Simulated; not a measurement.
Results of a calculation; reference values are marked as such.
Neutral livermorium, configuration [Rn] 5f14 6d10 7s2 7p3 6f1 (a chosen configuration; the ground configuration is not known). Code: a radial shooting solver on a logarithmic mesh with Libxc functionals. Model: scalar-relativistic Kohn-Sham, PBE, spin-polarised, spherical densities, finite nucleus; open shells are filled with parallel spins first (spin-orbit coupling, left out, can overturn this in heavy ions); Fermi nuclear charge, rms radius 6.12 fm (estimated from 0.836 A^(1/3) + 0.57 fm).

Radial electron density D(r) = 4 pi r^2 rho(r):

r (bohr),D(r) (e/bohr),spin D(r)
0.0005208,45.95,-0.000153
0.000626,55.28,-0.000181
0.0007524,66.01,-0.000210
0.0009044,78.17,-0.000240
0.001096,92.35,-0.000268
0.001317,107.2,-0.000287
0.001583,122.9,-0.000290
0.001903,139.0,-0.000264
0.002288,154.6,-0.000190
0.00275,168.6,-0.0000372
0.003305,179.8,0.000239
0.003973,186.9,0.000702
0.004776,188.7,0.00144
0.005787,184.7,0.00263
0.006956,175.9,0.00432
0.008361,164.9,0.00667
0.01005,156.0,0.00977
0.01208,154.5,0.0135
0.01452,164.8,0.0174
0.01745,187.2,0.0204
0.02098,216.1,0.0211
0.02522,239.9,0.0178
0.03056,245.9,0.00968
0.03673,229.7,-0.0000709
0.04415,204.8,-0.00540
0.05307,194.3,0.000567
0.06379,211.2,0.0175
0.07667,239.4,0.0320
0.09216,243.8,0.0261
0.1108,211.4,0.00419
0.1332,175.3,0.000748
0.1613,175.2,0.0356
0.1939,193.6,0.0560
0.2331,178.4,0.0203
0.2802,126.4,0.0000846
0.3368,86.77,0.0686
0.4049,82.07,0.112
0.4866,83.85,0.0238
0.585,69.55,-0.00882
0.7031,48.90,0.171
0.852,34.21,0.295
1.024,25.85,0.0965
1.231,18.85,-0.109
1.48,12.59,0.146
1.779,7.846,0.816
2.138,4.708,1.40
2.57,2.745,1.49
3.089,1.493,1.12
3.713,0.6996,0.621
4.499,0.2530,0.243
5.407,0.07605,0.0751
6.5,0.02381,0.0238
7.813,0.01868,0.0187
9.391,0.03188,0.0319
11.29,0.05475,0.0547
13.57,0.07962,0.0796
16.31,0.08789,0.0879
19.61,0.05443,0.0544
23.75,0.01991,0.0199
28.55,0.005037,0.00504
34.32,0.0007323,0.000732

D(r) has 6 maxima, at r = 0.00463, 0.0291, 0.0858, 0.202, 0.460, 15.7 bohr, and minima at 0.0113, 0.0522, 0.147, 0.377, 7.39 bohr, inside which lie 1.76, 10.45, 30.32, 62.67, 115.03 electrons.

Time and hardware: the run behind this took 0.66 s of wall time on one thread (processor not recorded).
